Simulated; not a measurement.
Reactions of `CCC=C(F)Cl`.

Gas-phase electronic energies from the program, PBE0-D4/def2-TZVP geometries. CBS: MP2 limit from def2 TZ/QZ plus the TZ coupled-cluster correction, frozen cores. This one scheme is used for every species, atoms too. Double bonds are as drawn, so ΔE can hold a change between cis and trans. Functionals use def2-TZVPP. No spin–orbit coupling; open shells (•) take unrestricted orbitals. Spin–orbit coupling would lower the free atoms: a little for C, Cl, F. One conformer a species, not always the lowest.

```
                                                   reaction  CCSD(T)/CBS(def2) (kJ/mol)
                `CC/C=C(\F)Cl` + H–F → `F/C=C(\F)Cl` + `CC`                           ?
    `CC/C=C(\F)Cl` + `OB(Cl)Cl` → `CCOB(Cl)Cl` + `C=C(F)Cl`                          45
`CC/C=C(\F)Cl` + `C[SiH](O)F` → `CCO[SiH](C)F` + `C=C(F)Cl`                          53
                 `CC/C=C(\F)Cl` + H₂O → `CC/C=C(/O)F` + HCl                           ?
                    `CC/C=C(\F)Cl` + H₂ → `C=C(F)Cl` + `CC`                         -49
                    `CC/C=C(\F)Cl` → 4 C• + Cl• + F• + 6 H•                        4774
```

(1) Fill in the missing values. (Best estimate.)

Largest T1 diagnostic: 0.012, for `F/C=C(\F)Cl`.

Answers

(1) Computed: `CC/C=C(\F)Cl` + H–F → `F/C=C(\F)Cl` + `CC`: +82.7 kJ/mol; `CC/C=C(\F)Cl` + H₂O → `CC/C=C(/O)F` + HCl: -8.3 kJ/mol.

Wall-clock times of runs on species here (2 to 15 atoms): PBE0-D4/def2-TZVPP single point (13 runs), 0.05 to 39 s each on 2 to 4 threads, plus one NVIDIA H100 GPU for one of the runs; PBE0-D4/def2-TZVP vibrational analysis (9 runs), 0.15 s to 1.8 min each on 2 threads. They ran on various AMD EPYC and Arm Neoverse processors (where recorded). Some hosts and some GPUs were shared with other jobs. The program was a development build.
